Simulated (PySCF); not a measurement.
Input of a run (PBE0-D3(BJ)/def2-SVP geometry optimisation, gas phase, def2 core potentials past Kr (PySCF 2.14.0)), started from GFN2-xTB:
```
{"job": {"xc": "PBE0", "basis": "def2-SVP", "d3": "d3bj", "grid": 1, "maxiter": 30, "shake": 0.03, "kind": "geom"}, "charge": -1, "multiplicity": 1}
Pt    -2.202670    -0.108530     0.004590
P     -0.020320    -0.064860    -0.015560
C      0.729910     0.880850    -1.396430
C      0.865800     0.748010     1.444950
C      0.898770    -1.661760    -0.115260
H      1.862840     0.918220    -1.263270
H      0.421190     1.894350    -1.346970
H      0.572690     0.443120    -2.336280
H      0.359440     1.766180     1.589650
H      0.479160     0.174900     2.377470
H      1.825360     0.763370     1.388630
H      0.614740    -2.254630     0.777700
H      0.538620    -2.131110    -1.024740
H      1.935050    -1.472600    -0.039150
Cl    -2.033730     2.251950     0.062640
Cl    -4.533500     0.151290     0.028820
Cl    -2.341890    -2.299320    -0.076540
```

Output (energies in Eh, forces in Eh/bohr):
```
step   0  E = -1959.92006107  max force = 0.187608
step   1  E = -1959.95559036  max force = 0.016708
step   2  E = -1959.95189765  max force = 0.010137
step   3  E = -1959.95729396  max force = 0.006768
step   4  E = -1959.95823553  max force = 0.004845
step   5  E = -1959.95862962  max force = 0.000880
step   6  E = -1959.95865264  max force = 0.000321
step   7  E = -1959.95866264  max force = 0.000343
optimisation converged
```

Summarise the run.

The energy falls by 1.050 eV over 8 energy and gradient evaluations, the largest force component goes from 0.1876 to 3.4e-04 Eh/bohr, and the atoms move by 0.083 Å rms after alignment. The bond that changes most is Pt1–Cl17 (ends: platinum bonded to 3 Cl and P; chlorine bonded to Pt), which lengthens by 0.144 Å. Bonds longer at the end by more than 0.005 Å: 8 of 16; shorter: 7. Among the angles that change most is H9–C4–H10, from 101.0° to 108.5°. The energy rose by more than 1e-6 Eh at step 2. The first step brought 92 % of the lowering.

What are the final bond lengths?

Pt1–P2 2.213 Å, Pt1–Cl15 2.369 Å, Pt1–Cl16 2.361 Å, Pt1–Cl17 2.341 Å, P2–C3 1.829 Å, P2–C4 1.829 Å, P2–C5 1.826 Å, C3–H6 1.102 Å, C3–H7 1.100 Å, C3–H8 1.099 Å, C4–H9 1.100 Å, C4–H10 1.099 Å, C4–H11 1.101 Å, C5–H12 1.098 Å, C5–H13 1.099 Å, C5–H14 1.101 Å. Numbering counts from 1 in the input's order; the species is `C[P](C)(C)->[Pt-]([Cl])([Cl])[Cl]` ([Pt(PMe3)Cl3]-).

The run used 191 basis functions and 66 SCF cycles in all. Hardware: one thread of an Arm Neoverse V2, no GPU, shared host. Cost: 3.0 min, 0.92 GiB resident at most.

Stationary, but not proved a minimum. The geometry's basis has no diffuse functions, a weakness for an anion.
